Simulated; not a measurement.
Values are calculated unless marked as measured or tabulated.
Coulomb parameter of the 5f shell of the neptunium ion Np3+ in the model configuration [Rn] 5f3 7s1, as a second difference U = [E(n + 0.5) + E(n - 0.5) - 2 E(n)] / (0.5)^2 with all orbitals relaxed. "Bare": the charge of the atom changes with n. "Screened": the 7s shell takes up the change at fixed total charge, which measures U(5f,5f) + U(7s,7s) - 2 U(5f,7s). Level of theory: scalar-relativistic Kohn-Sham, PBE, spin-unpolarised, spherical densities, point nucleus (a radial shooting solver on a logarithmic mesh with Libxc functionals).

case              configuration  E - E(n) (eV)
start              [Rn] 5f3 7s1          0.000
bare +0.5        [Rn] 5f3.5 7s1        -14.582
bare -0.5        [Rn] 5f2.5 7s1         18.169
screened +0.5  [Rn] 5f3.5 7s0.5         -3.818
screened -0.5  [Rn] 5f2.5 7s1.5          4.813

U(bare) = 14.350 eV, U(screened by 7s) = 3.980 eV, against the Slater integral F0(5f,5f) = 19.235 eV with frozen orbitals.

Run times: 5 timed runs behind this took 0.16 to 0.17 s of wall time each (median 0.16 s), on one thread (processor not recorded).
